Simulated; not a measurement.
Values are calculated unless marked as measured or tabulated.
Isoelectronic series with 78 electrons, all held in the configuration [Xe] 4f14 5d10, which need not be the ground one along the series. Level of theory: scalar-relativistic Kohn-Sham, BLYP, spin-polarised, spherical densities, point nucleus (a radial shooting solver on a logarithmic mesh with Libxc functionals). Total energies (hartree) and orbital eigenvalues (hartree):

| ion | E (hartree) | 5d | 5p |
|---|---|---|---|
| Pb4+ | -20879.4721 | -2.25959 | -4.66260 |
| Po6+ | -22185.8187 | -3.71104 | -6.43511 |
| Rn8+ | -23542.7110 | -5.37912 | -8.43537 |
| Ra10+ | -24951.3223 | -7.24876 | -10.64816 |
| Th12+ | -26412.9689 | -9.31091 | -13.06503 |
| U14+ | -27929.1174 | -11.55969 | -15.68096 |
| Pu16+ | -29501.3988 | -13.99106 | -18.49289 |
| Cm18+ | -31131.6293 | -16.60213 | -21.49904 |
| Cf20+ | -32821.8368 | -19.39083 | -24.69841 |
| Fm22+ | -34574.2951 | -22.35560 | -28.09064 |
| No24+ | -36391.5667 | -25.49531 | -31.67578 |
| Rf26+ | -38276.5580 | -28.80912 | -35.45425 |
| Sg28+ | -40232.5889 | -32.29640 | -39.42672 |
| Hs30+ | -42263.4836 | -35.95673 | -43.59408 |
| Ds32+ | -44373.6904 | -39.78979 | -47.95740 |
| Cn34+ | -46568.4416 | -43.79539 | -52.51791 |
| Fl36+ | -48853.9719 | -47.97338 | -57.27694 |
| Lv38+ | -51237.8251 | -52.32369 | -62.23594 |
| Og40+ | -53729.2940 | -56.84627 | -67.39639 |

Timing: 19 timed runs behind this needed 0.4 to 0.43 s of wall time each (median 0.42 s), on one thread (processor not recorded).
